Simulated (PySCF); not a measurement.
Compound: C5H6Cl2.
Geometry (GFN2-xTB, Å), atoms numbered from 1 in this order:
```
atom  x, y, z in Å
C1     2.3046   -0.7833    0.2276
C2     1.0827   -0.3807    0.1049
C3    -0.1524    0.0168   -0.0201
C4    -1.3135   -0.9235   -0.1604
C5    -0.4543    1.4808   -0.0224
Cl6   -1.5160    1.9132    1.3505
Cl7   -1.2625    1.9658   -1.5412
H8     2.9370   -0.9473   -0.6304
H9     2.7441   -0.9784    1.1929
H10   -1.8353   -0.7286   -1.0960
H11   -0.9717   -1.9541   -0.1497
H12   -2.0141   -0.7696    0.6588
H13    0.4470    2.0894    0.0675
```

Theory: B3LYP/def2-SVPD in PySCF (dipole) on a GFN2-xTB geometry, gas phase.

Take the most abundant isotopes and a rigid rotor. The values belong to one conformer with, in the numbering `[CH2:1]=[C:2]=[C:3]([CH3:4])[CH:5]([Cl:6])[Cl:7]`, C2–C3–C5–Cl6 -118°.

Problem. What are A, B and C (GHz)?

Solution. Ia = 225.17, Ib = 422.51, Ic = 498.65 u·Å²; 505379 MHz·u·Å²/I gives 2244, 1196 and 1013 MHz, that is A = 2.2444, B = 1.1961, C = 1.0135 GHz.

Problem. What kind of rotor is it?

Solution. An asymmetric top: κ = (2 × 1196 − 2244 − 1013)/(2244 − 1013) = -0.70.

Problem. Is it planar, by Δ = Ic − Ia − Ib?

Solution. Not planar: Δ = Ic − Ia − Ib = -149.03 u·Å². For a rigid frame Δ = −2 Σ m c², so Σ m c² = 74.52 u·Å² lies off the ab plane: 19.37 from hydrogen and 55.14 from heavier atoms. The atom farthest from that plane is 2.36 Å away.

Problem. Give the other two planar moments, Paa and Pbb, and the rms extents of the mass along the axes.

Solution. Paa = Σ m a² = (Ib + Ic − Ia)/2 = 347.99 and Pbb = Σ m b² = (Ia + Ic − Ib)/2 = 150.66 u·Å². With the mass M = 135.98 u, the rms extents √(P/M) along a, b and c are 1.60, 1.05, 0.74 Å.

Problem. Where do the levels up to J = 5 lie, in MHz?

Solution. Above 0(0,0):
J = 1: 1(0,1) 2210, 1(1,1) 3258, 1(1,0) 3441
J = 2: 2(0,2) 6607, 2(1,2) 7495, 2(1,1) 8042, 2(2,1) 11187, 2(2,0) 11209
J = 3: 3(0,3) 13151, 3(1,3) 13837, 3(1,2) 14931, 3(2,2) 17816, 3(2,1) 17923, 3(3,1) 23527, 3(3,0) 23529
J = 4: 4(0,4) 21787, 4(1,4) 22271, 4(1,3) 24085, 4(2,3) 26638, 4(2,2) 26947, 4(3,2) 32405, 4(3,1) 32416, 4(4,1) 40347, 4(4,0) 40347
J = 5: 5(0,5) 32469, 5(1,5) 32782, 5(1,4) 35477, 5(2,4) 37637, 5(2,3) 38312, 5(3,3) 43512, 5(3,2) 43557, 5(4,2) 51443, 5(4,1) 51444, 5(5,1) 61655, 5(5,0) 61655
The levels of one J sum to (2J + 1)J(J + 1)(A + B + C)/3.

Problem. Predict some low-J microwave lines.

Solution. The dipole components are |μa| = 2.27 D, |μb| = 0.00 D, |μc| = 0.09 D; the mirror of this Cs structure is the ac plane, so μb vanishes by symmetry (the 0.03 D computed is a residue) and there are no b-type lines. The squared components, which scale the intensities, stand as 1.00 : 0.00 (a : c). Some lines, for components of 0.1 D or more:

```json
{"type": "a", "branch": "Q", "J(Ka,Kc)": "2(1,1) ← 2(1,2)", "MHz": "548", "lower level (cm⁻¹)": "0.250"}
{"type": "a", "branch": "Q", "J(Ka,Kc)": "3(1,2) ← 3(1,3)", "MHz": "1094", "lower level (cm⁻¹)": "0.462"}
{"type": "a", "branch": "R", "J(Ka,Kc)": "1(0,1) ← 0(0,0)", "MHz": "2210", "lower level (cm⁻¹)": "0.000"}
{"type": "a", "branch": "R", "J(Ka,Kc)": "2(1,2) ← 1(1,1)", "MHz": "4237", "lower level (cm⁻¹)": "0.109"}
{"type": "a", "branch": "R", "J(Ka,Kc)": "2(0,2) ← 1(0,1)", "MHz": "4397", "lower level (cm⁻¹)": "0.074"}
{"type": "a", "branch": "R", "J(Ka,Kc)": "2(1,1) ← 1(1,0)", "MHz": "4602", "lower level (cm⁻¹)": "0.115"}
{"type": "a", "branch": "R", "J(Ka,Kc)": "3(1,3) ← 2(1,2)", "MHz": "6342", "lower level (cm⁻¹)": "0.250"}
{"type": "a", "branch": "R", "J(Ka,Kc)": "3(0,3) ← 2(0,2)", "MHz": "6543", "lower level (cm⁻¹)": "0.220"}
{"type": "a", "branch": "R", "J(Ka,Kc)": "3(2,2) ← 2(2,1)", "MHz": "6629", "lower level (cm⁻¹)": "0.373"}
{"type": "a", "branch": "R", "J(Ka,Kc)": "3(2,1) ← 2(2,0)", "MHz": "6714", "lower level (cm⁻¹)": "0.374"}
{"type": "a", "branch": "R", "J(Ka,Kc)": "3(1,2) ← 2(1,1)", "MHz": "6888", "lower level (cm⁻¹)": "0.268"}
```

Problem. Estimate the classical rotational partition function at 25 K, 100 K and 298.15 K.

Solution. Point group Cs, symmetry number σ = 1; q = (√π/σ)·√((kT/h)³/(ABC)), k/h = 20836.6 MHz/K: 12800 at 25 K, 102000 at 100 K, 526000 at 298.15 K.

Not checked by GFN2-xTB frequencies. Zero-point vibration and centrifugal distortion are left out. A rigid rotor knows nothing of internal rotation, which can split or shift real lines. Quadrupole hyperfine structure (35Cl) is left out.

On one thread of an Arm Neoverse V2, on a shared host, this took 31 s wall and 0.81 GiB of memory at its peak. This is the B3LYP/def2-SVPD job that gave the dipole, with the excitations it also computed.
